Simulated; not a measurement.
Results of a calculation; reference values are marked as such.
Charge is removed step by step from the 6s1/2 level of Rn, starting from [Rn]. Level of theory: Dirac Kohn-Sham, PBE, spin-unpolarised, spherical densities, finite nucleus; Fermi nuclear charge, rms radius 5.6915 fm (a radial shooting solver on a logarithmic mesh with Libxc functionals).

removed (e)  E - E(0) (eV)  eigenvalue (eV)  E minus straight line (eV)
0                    0.000          -21.679                       0.000
0.125                2.783          -22.848                      -0.531
0.25                 5.713          -24.037                      -0.915
0.375                8.793          -25.244                      -1.149
0.5                 12.025          -26.469                      -1.231
0.625               15.411          -27.709                      -1.159
0.75                18.953          -28.965                      -0.931
0.875               22.652          -30.236                      -0.546
1                   26.512          -31.520                       0.000

Removing the whole electron costs 26.512 eV by Delta-SCF, against 21.679 eV from minus the eigenvalue at the starting occupation. Slater's transition state (half an electron removed) gives 26.469 eV. Integrating minus the eigenvalue over the occupation (Janak's theorem) gives 26.512 eV. The mean slope of the eigenvalue, de/dn, is 9.84 eV per electron.

Time and hardware: 9 timed runs behind this needed 0.17 to 0.19 s of wall time each (median 0.18 s), on one thread (processor not recorded).
